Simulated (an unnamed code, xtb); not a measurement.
One start relaxed at several levels (xtb for GFN2-xTB, else the unnamed code in def2-TZVP; the unnamed code runs unrestricted): C3H9Si (intended: SMILES [CH2][SiH](C)C), every atom displaced at random, sigma 0.30 A.

```xyz
13

C     -1.6632     0.3449     0.9216
Si    -0.1593    -0.5701    -0.4607
C      0.5863    -1.2596     0.7242
C      0.1532     1.7178    -1.2304
H     -2.5168     0.1317     1.0267
H     -1.9173     1.5967     1.4958
H     -1.5171    -1.5311    -1.3597
H      1.7807    -1.2469     0.0979
H      0.4778    -1.5992     1.4212
H      1.4885    -0.5229     1.8420
H      0.7644     1.1381    -1.8652
H      1.7890     0.2118    -1.8982
H      0.7338     1.5888    -0.7152
```
Charge 0, spin multiplicity 2.

Bonds are judged by distance (1.2 times the sum of covalent radii, 1.32 for bridging hydrogen, 1.5 where pieces are held stiffly; atoms across a flat four-ring of two O, N, S or halogen bridges, and doubly bridged s-block atoms, are not joined).

The multiplicity alone is fixed; the levels may sit in different spatial states.

| level | first stationary point | lowering from it (kcal/mol) | final structure | point group | C–Si bonds (Å) | C–H bonds (Å) | Si–H bonds (Å) | lowest mode (cm⁻¹) | rough cost (core-s, shared machine) |
|---|---|---|---|---|---|---|---|---|---|
| GFN2-xTB | minimum | 0.0 | same bonds | Cs | 1.848 to 1.905 | 1.076 to 1.086 | 1.480 | 59 | - |
| PBE | minimum | 0.0 | same bonds | C1 | 1.852 to 1.888 | 1.094 to 1.100 | 1.508 | 47 | 800 |
| PBE0 | minimum | 0.0 | same bonds | Cs | 1.847 to 1.874 | 1.087 to 1.093 | 1.498 | 68 | 1000 |

GFN2-xTB: Another start of this set ends 22.9 kcal/mol lower at this level (CC(C)[SiH2]; C1).
GFN2-xTB: This xTB method has no spin polarisation; the multiplicity only sets the occupations.
PBE, PBE0: At the end point <S²> = 0.75.
